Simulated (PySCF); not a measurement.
Compound: SiPh2Me2, C₁₄H₁₆Si.
SMILES: `C[Si](C)(c1ccccc1)c1ccccc1`

The closed-shell ground state was solved at several levels (PySCF, density fitting, gas phase, non-relativistic). One conformer (not necessarily the lowest) at the PBE0-D3(BJ)/def2-SVP geometry, without solvent, vibrations or thermal averaging.

| level | basis functions | total energy (Eh) | HOMO (eV) | LUMO (eV) | gap (eV) | dipole (D) |
| --- | --- | --- | --- | --- | --- | --- |
| PBE0/pcSseg-1 | 342 | -831.7985 | -7.12 | -0.54 | 6.58 | 0.13 |
| wB97X-D/pcSseg-1 | 342 | -832.3792 | -8.87 | 1.17 | 10.04 | 0.13 |

(1) What might PBE0/def2-SVPD (432 basis functions) give for the same quantities?

(2) Over all these levels, which gives the widest orbital gap and which the narrowest?

(3) How far do the dipole and the HOMO energy spread over the levels?

Answers

(1) Total energy -831.4267 Eh, HOMO -7.12 eV, LUMO -0.57 eV, gap 6.55 eV, dipole 0.14 D.

(2) wB97X-D/pcSseg-1 (range-separated hybrid) has the widest, 10.04 eV, and PBE0/def2-SVPD (global hybrid, 25 % exact exchange) the narrowest, 6.55 eV. Functional and basis both differ between the two, so the spread mixes both effects.

(3) The dipole runs from 0.13 to 0.14 D (mean 0.13 D) and the HOMO from -8.87 to -7.12 eV.

wB97X-D is run here without its empirical dispersion term; that term would change no orbital, density or response property at a fixed geometry.

Wall time of the runs with 31 atoms in the input: PBE0/pcSseg-1 NMR shielding, 86 s; wB97X-D/pcSseg-1 NMR shielding, 87 s; TDDFT PBE0/def2-SVPD, 2.5 min. They ran on 2 threads of Intel Xeon 6975P-C. This isn't a like-for-like benchmark. The hosts were shared, so the times are rough.
